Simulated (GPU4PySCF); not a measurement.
W(Cp)2(H)2 (C10H12W), SMILES [WH2+2].c1[cH-]ccc1.c1c[cH-]cc1 (of its parts, which are bonded in the computed structure), neutral, multiplicity 1.

Geometry: PBE-D3(BJ)/def2-TZVP. The spin state was assumed, not searched. The isomer is the one that the SMILES or the coordinates give; other isomers of the formula were not compared. The def2 effective core potentials stand for the cores of W; spin–orbit coupling is left out.

All values below come from PBE-D3(BJ)/def2-TZVP (GPU4PySCF).

Frequencies are harmonic and unscaled.

| mode | ν (cm⁻¹) | IR (km/mol) | moving atoms (share of kinetic energy) |
|---|---|---|---|
| 1 | 71 | 0.0 | C 77 %, H 23 % |
| 2 | 106 | 9.6 | C 59 %, W 27 %, H 14 % |
| 3 | 134 | 4.3 | C 63 %, W 27 %, H 10 % |
| 4 | 279 | 7.0 | C 63 %, H 35 % |
| 5 | 316 | 1.2 | C 89 %, H 11 % |
| 6 | 331 | 6.8 | C 68 %, W 22 %, H 9 % |
| 7 | 377 | 0.0 | C 86 %, H 14 % |
| 8 | 380 | 0.0 | C 71 %, W 16 %, H 13 % |
| 9 | 398 | 2.9 | C 74 %, H 14 %, W 12 % |
| 10 | 554 | 0.4 | H 62 %, C 32 % |
| 11 | 583 | 0.1 | C 88 %, H 12 % |
| 12 | 584 | 0.0 | C 85 %, H 15 % |
| 13 | 590 | 3.3 | C 88 %, H 12 % |
| 14 | 608 | 0.1 | C 74 %, H 24 % |
| 15 | 682 | 2.3 | H 85 %, C 13 % |
| 16 | 732 | 24.5 | H 91 %, C 9 % |
| 17 | 734 | 0.0 | H 83 %, C 17 % |
| 18 | 765 | 0.5 | H 83 %, C 17 % |
| 19 | 776 | 10.9 | H 89 %, C 11 % |
| 20 | 785 | 59.5 | H 78 %, C 21 % |
| 21 | 798 | 5.8 | H 80 %, C 20 % |
| 22 | 799 | 0.0 | H 90 %, C 10 % |
| 23 | 816 | 1.4 | H 83 %, C 17 % |
| 24 | 818 | 0.0 | C 83 %, H 17 % |
| 25 | 824 | 1.0 | C 84 %, H 16 % |
| 26 | 831 | 0.9 | C 70 %, H 30 % |
| 27 | 835 | 0.3 | C 57 %, H 42 % |
| 28 | 850 | 0.9 | H 70 %, C 29 % |
| 29 | 884 | 14.6 | H 91 % |
| 30 | 889 | 3.6 | H 84 %, C 16 % |
| 31 | 924 | 0.0 | H 91 %, C 9 % |
| 32 | 975 | 9.0 | H 65 %, C 35 % |
| 33 | 982 | 17.7 | H 66 %, C 34 % |
| 34 | 983 | 0.0 | H 66 %, C 34 % |
| 35 | 994 | 21.1 | H 67 %, C 33 % |
| 36 | 1032 | 0.0 | H 83 %, C 17 % |
| 37 | 1041 | 2.0 | H 83 %, C 17 % |
| 38 | 1056 | 0.0 | H 86 %, C 14 % |
| 39 | 1057 | 2.5 | H 86 %, C 14 % |
| 40 | 1097 | 27.3 | C 87 %, H 13 % |
| 41 | 1098 | 2.2 | C 88 %, H 12 % |
| 42 | 1231 | 0.0 | H 77 %, C 23 % |
| 43 | 1232 | 0.0 | H 77 %, C 23 % |
| 44 | 1324 | 0.0 | C 88 %, H 12 % |
| 45 | 1334 | 0.3 | C 89 %, H 11 % |
| 46 | 1351 | 0.1 | C 84 %, H 16 % |
| 47 | 1360 | 4.5 | C 83 %, H 17 % |
| 48 | 1402 | 2.2 | C 66 %, H 34 % |
| 49 | 1404 | 0.0 | C 66 %, H 34 % |
| 50 | 1410 | 11.1 | C 73 %, H 27 % |
| 51 | 1411 | 2.0 | C 74 %, H 26 % |
| 52 | 1920 | 34.9 | H 99 % |
| 53 | 1933 | 53.9 | H 99 % |
| 54 | 3175 | 0.0 | H 92 %, C 8 % |
| 55 | 3178 | 0.3 | H 92 %, C 8 % |
| 56 | 3180 | 0.0 | H 92 %, C 8 % |
| 57 | 3180 | 0.0 | H 92 %, C 8 % |
| 58 | 3190 | 2.0 | H 91 %, C 9 % |
| 59 | 3192 | 1.9 | H 91 %, C 9 % |
| 60 | 3192 | 0.0 | H 91 %, C 9 % |
| 61 | 3192 | 0.9 | H 91 %, C 9 % |
| 62 | 3202 | 0.1 | H 90 %, C 10 % |
| 63 | 3202 | 0.1 | H 90 %, C 10 % |
